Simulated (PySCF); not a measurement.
## Spinor energies of Rn⁶⁸⁺ (radon, charge +68)

Start: [Ar]. Calculated with PySCF 2.14 in an even-tempered Gaussian basis (17 s from 8.4 bohr⁻², ratio 2.6; 15 p from 11 bohr⁻², ratio 2.6; 5 d from 11 bohr⁻², ratio 2.8; 3 f from 170 bohr⁻², ratio 2.8): generalised Hartree-Fock with the X2C-1e Hamiltonian and a Gaussian nucleus; spin-orbit coupling (SO) screened by Boettger's factors.

```csv
spinor shell,electrons,"ε, screened SO (eV)",weight of nominal j (screened SO),"rms radius, screened SO (bohr)"
1s1/2,2,-104556.6,1.000,0.0169
2s1/2,2,-23624.7,1.000,0.0676
2p1/2,2,-22957.7,1.000,0.0569
2p3/2,4,-20157.8,1.000,0.0653
3s1/2,2,-9276.0,1.000,0.164
3p1/2,2,-9002.4,1.000,0.155
3p3/2,4,-8266.5,1.000,0.170
```

| quantity | screened SO |
| --- | --- |
| E (hartree) | -18240.70564 |
| M_J | 0 |
| ⟨J²⟩ | 0.000 |
| ⟨L²⟩ | 0.112 |
| ⟨S²⟩ | 0.112 |

Breit and QED terms are absent; they matter most for the inner s and p1/2 levels.

Densities and radii are taken from the X2C orbitals without a picture-change correction, which distorts them close to the nucleus.
